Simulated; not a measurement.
Question: Species: U42+. Configuration: [Kr] 4d10 4f4. Method: Dirac Kohn-Sham, exchange-only PBE, spin-unpolarised, spherical densities, finite nucleus; open shells fill j = l - 1/2 first; Fermi nuclear charge, rms radius 5.8571 fm; computed with a radial shooting solver on a logarithmic mesh with Libxc functionals. Some entries of the table are withheld. Estimate them.

orbital,occ.,eigenvalue (hartree),<1/r> (bohr^-1)
1s1/2,2,-4314.504,122.4
2s1/2,2,-858.1453,30.96
2p1/2,2,-830.6496,30.95
2p3/2,4,-689.9819,22.79
3s1/2,2,-263.8544,11.33
3p1/2,2,-251.2879,11.24
3p3/2,4,-218.5275,9.092
3d3/2,4,-198.4850,(1)
3d5/2,6,-191.8240,(2)
4s1/2,2,-109.1706,5.118
4p1/2,2,-103.4937,5.028
4p3/2,4,-93.77202,4.298
4d3/2,4,-84.77641,(3)
4d5/2,6,-82.86162,(4)
4f5/2,4,-71.70041,3.815
4f7/2,0,-71.13640,3.760
5s1/2,0,-58.58290,2.742
5p1/2,0,-55.95004,2.684
5p3/2,0,-52.20715,2.399

Answer: 
(1) 3d3/2 <1/r> (bohr^-1): 8.980
(2) 3d5/2 <1/r> (bohr^-1): 8.547
(3) 4d3/2 <1/r> (bohr^-1): 4.160
(4) 4d5/2 <1/r> (bohr^-1): 4.011

Timing: the run behind this took 0.12 s of wall time on one thread (processor not recorded).
